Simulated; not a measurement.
Reactions of `N[SiH2]O[SiH2][SiH3]`.

Program: an electronic-structure code. Geometries: PBE0-D4/def2-TZVP. ΔE: electronic, gas phase. CCSD(T)/CBS is the MP2 limit (def2-TZVPP, def2-QZVPP) plus CCSD(T) − MP2 in def2-TZVPP, frozen cores. This one scheme is used for every species. Each species was taken in one conformer, which may not be the lowest.

Task: Order these by ΔE at CCSD(T)/CBS, lowest first. (Best estimate.)
A. `N[SiH2]O[SiH2][SiH3]` + `N[SiH](N)Cl` → `N[SiH2]N[SiH](N)Cl` + `O[SiH2][SiH3]`
B. `N[SiH2]O[SiH2][SiH3]` + H₂ → `N[SiH3]` + `O[SiH2][SiH3]`
C. `N[SiH2]O[SiH2][SiH3]` + `C[NH][AlH][F]` → `C[N]([SiH3])[AlH][F]` + `N[SiH2]O[SiH3]`
D. `N[SiH2]O[SiH2][SiH3]` + `N[Si](O)(O)O` → `N[SiH2]O[Si](N)(O)O` + `O[SiH2][SiH3]`
E. `N[SiH2]O[SiH2][SiH3]` + `[OH][Al]([OH])[O][SiH3]` → `[OH][Al]([O][SiH3])[O][SiH3]` + `N[SiH2]O[SiH3]`
F. `N[SiH2]O[SiH2][SiH3]` + `C=N` → `C=N[SiH2]N` + `O[SiH2][SiH3]`

Result: E (-1.13 eV), C (-0.53 eV), D (+0.03 eV), A (+0.58 eV), F (+0.88 eV), B (+1.20 eV).

Largest T1 diagnostic: 0.012, for `O[SiH2][SiH3]`.

Wall-clock times of runs on species here: PBE0-D4/def2-TZVP vibrational analysis (10 runs), 0.15 s to 2.8 min each. They ran on 2 to 8 threads of various AMD EPYC, Arm Neoverse and Intel Xeon processors (where recorded). Some shared hosts; development build.
